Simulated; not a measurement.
CH$_{5}$Si, charge +1, singlet, geometry from GFN2-xTB (a state made from the parent by changing its charge). Base run: B3LYP/def2-SV(P) run with an electronic-structure code.

The input:
Input:
```yaml
crystal:
  periodic: [false, false, false]
  atoms:
    - {symbol: C, position_ang: [-1.19476327, -0.17728813, -0.00476788]}
    - {symbol: Si, position_ang: [0.65173023, 0.09563058, 0.00161264]}
    - {symbol: H, position_ang: [-1.69142313, 0.43023253, -0.76799749]}
    - {symbol: H, position_ang: [-1.45326107, -1.22436311, -0.19855561]}
    - {symbol: H, position_ang: [-1.64389183, 0.09463170, 0.95500504]}
    - {symbol: H, position_ang: [1.23079025, 1.43340636, 0.03633281]}
    - {symbol: H, position_ang: [1.60214217, -1.00900686, -0.01875446]}
basis:
  gaussian:
    orbitals: def2-SV_P_.json
hamiltonian:
  xc: b3lyp
total_charge: 1
```
The basis file holds def2-SV(P) in the JSON format of the Basis Set Exchange.

The base run was repeated with changes; each row names its change, and settings that it needs were set with it.

```
change                                                            ΔE vs base (mEh)
----------------------------------------------------------------  ----------------
base                                                                         0.000
lower_state_search = light                                                   0.000
nuclear_model = gaussian                                                (withheld)
fitting.mean_field = def2-universal-JKFIT                                   -0.053
lower_state_search = off                                                     0.000
lower_state_search = full                                                    0.000
final_grid = 6, 12, 29                                                       0.001
point_charge = charge:1.0 position_ang:-0.2514, -5.2212, -0.3144            96.374
final_grid = 10, 20, 41                                                      0.000
forces = on                                                                  0.000
fitting.mean_field = cc-pVTZ-JKFIT                                          -0.032
```

### Question
Complete the blanks.

### Answer

- nuclear_model = gaussian, ΔE vs base (mEh): 0.165
